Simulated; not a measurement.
Input (r2SCAN/def2-TZVP):

Input:
```yaml
crystal:
  periodic: [false, false, false]
  atoms:
    - {symbol: K, position_ang: [-0.00000000, -0.00000000, -2.51529452]}
    - {symbol: K, position_ang: [0.00000000, 0.00000000, 2.51529452]}
basis:
  gaussian:
    orbitals: def2-TZVP
hamiltonian:
  xc: {name: r2SCAN}
total_charge: 1
magnetization: {spin_polarized: true, initial_magnetization: 1}
relax: {f_tol: 0.003, max_steps: 100}
```

Output:

```
Functional definition: r2SCAN
integrals: 0.03 GiB planned
650 factors; their error is unknown
mean field: 0.26 GiB planned
mean field evaluation 1: about -32643.1568 eV, gradient 3.0e0 eV
mean field evaluation 2: about -32643.1911 eV, gradient 2.3e0 eV
mean field evaluation 4: about -32643.2134 eV, gradient 6.4e-2 eV
mean field evaluation 8: about -32643.1868 eV, gradient 5.5e-4 eV
mean field -32643.18675640 eV, -1199.6149869509 hartree, gradient 8.4e-6 eV, S^2 0.750086; 0 other end points of the search recorded, 0 dependent functions left out
the calculation of the forces begins
reference -32643.18678531 eV, -1199.6149880136 hartree; 19, 18 occupied and 47, 48 virtual orbitals, 650 factors
relax step   1: F+E_penalty+E_count = -32643.18675640 eV  Δ(F+E_penalty+E_count) = +0.000e0 eV  max|allowed force component| = 1.061e-1 eV/Å  Δτ_max = 0.0000 Å  (27 SCF iters, accepted)
these checks for a lower state are left out or cut short: starts, cluster_reference, orbital_swaps, neighbouring_geometries, increment
integrals: 0.03 GiB planned
650 factors; their error is unknown
mean field: 0.26 GiB planned
mean field evaluation 16: about -32643.1884 eV, gradient 4.7e-2 eV
mean field -32643.18838377 eV, -1199.6150467557 hartree, gradient 2.7e-5 eV, S^2 0.750086; 0 other end points of the search recorded, 0 dependent functions left out
the calculation of the forces begins
reference -32643.18841252 eV, -1199.6150478125 hartree; 19, 18 occupied and 47, 48 virtual orbitals, 650 factors
relax step   2: F+E_penalty+E_count = -32643.18838377 eV  Δ(F+E_penalty+E_count) = -1.627e-3 eV  max|allowed force component| = 1.035e-1 eV/Å  Δτ_max = 0.0078 Å  (21 SCF iters, accepted)
these checks for a lower state are left out or cut short: starts, cluster_reference, orbital_swaps, neighbouring_geometries, increment
integrals: 0.03 GiB planned
650 factors; their error is unknown
mean field: 0.26 GiB planned
mean field -32643.21206275 eV, -1199.6159169421 hartree, gradient 8.6e-6 eV, S^2 0.750097; 0 other end points of the search recorded, 0 dependent functions left out
the calculation of the forces begins
reference -32643.21208780 eV, -1199.6159178629 hartree; 19, 18 occupied and 47, 48 virtual orbitals, 650 factors
relax step   3: F+E_penalty+E_count = -32643.21206275 eV  Δ(F+E_penalty+E_count) = -2.368e-2 eV  max|allowed force component| = 8.241e-3 eV/Å  Δτ_max = 0.1950 Å  (29 SCF iters, accepted)
these checks for a lower state are left out or cut short: starts, cluster_reference, orbital_swaps, neighbouring_geometries, increment
integrals: 0.03 GiB planned
650 factors; their error is unknown
mean field: 0.26 GiB planned
mean field evaluation 32: about -32643.2122 eV, gradient 1.6e-4 eV
mean field -32643.21215304 eV, -1199.6159202605 hartree, gradient 9.4e-6 eV, S^2 0.750099; 0 other end points of the search recorded, 0 dependent functions left out
the calculation of the forces begins
reference -32643.21217782 eV, -1199.6159211709 hartree; 19, 18 occupied and 47, 48 virtual orbitals, 650 factors
relax step   4: F+E_penalty+E_count = -32643.21215304 eV  Δ(F+E_penalty+E_count) = -9.030e-5 eV  max|allowed force component| = 2.980e-3 eV/Å  Δτ_max = 0.0169 Å  (30 SCF iters, accepted)
these checks for a lower state are left out or cut short: starts, cluster_reference, orbital_swaps, neighbouring_geometries, increment
integrals: 0.03 GiB planned
650 factors; their error is unknown
mean field: 0.26 GiB planned
mean field -32643.21216614 eV, -1199.6159207417 hartree, gradient 1.6e-5 eV, S^2 0.750098; 0 other end points of the search recorded, 0 dependent functions left out
the calculation of the forces begins
reference -32643.21219099 eV, -1199.6159216548 hartree; 19, 18 occupied and 47, 48 virtual orbitals, 650 factors
relax step   5: F+E_penalty+E_count = -32643.21216614 eV  Δ(F+E_penalty+E_count) = -1.309e-5 eV  max|allowed force component| = 5.242e-5 eV/Å  Δτ_max = 0.0045 Å  (21 SCF iters, accepted)
integrals: 0.03 GiB planned
650 factors; their error is unknown
mean field: 0.26 GiB planned
mean field -32643.21216614 eV, -1199.6159207417 hartree, gradient 1.6e-5 eV, S^2 0.750098; 1 other end points of the search recorded, 0 dependent functions left out
the calculation of the forces begins
reference -32643.21219099 eV, -1199.6159216548 hartree; 19, 18 occupied and 47, 48 virtual orbitals, 650 factors
Total energy: -32643.21219099 eV, -1199.6159216548 hartree
Atom 0 at    -0.000000    -0.000000    -2.300136 Å, force    -0.000000    -0.000000     0.000052 eV/Å
Atom 1 at     0.000000     0.000000     2.300136 Å, force    -0.000000     0.000000    -0.000052 eV/Å
Dipole moment:     0.000000    -0.000000     0.000000 e Å
```
